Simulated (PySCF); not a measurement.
Ligand series Mo(CO)5L. Gas-phase values, no solvent. One relaxed conformer stands for each flexible species; it need not be the lowest. Multiplicities are imposed; where one is given, others were not computed. Strings in code marks are SMILES.

Method: B3LYP-D3(BJ)/def2-TZVP // BP86-D3(BJ)/def2-SVP (PySCF 2.14.0). All candidates: neutral, multiplicity 1. B3LYP has the VWN-RPA correlation part, as in Gaussian. 

```
Property          Value
-------------  --------
dipole moment    6.14 D
HOMO–LUMO gap   4.65 eV
LUMO           -1.75 eV
```

Question: Identify which member has these values.
A) [Mo(CO)5]
B) [Mo(CO)6]
C) [Mo(CO)5(CNCH3)]
D) [Mo(CO)5(CNH)]

Answer: C, [Mo(CO)5(CNCH3)]. The others give [Mo(CO)6]: 0.00 D, 4.91 eV, -2.29 eV; [Mo(CO)5]: 2.71 D, 3.26 eV, -3.68 eV; [Mo(CO)5(CNH)]: 4.67 D, 4.72 eV, -1.88 eV
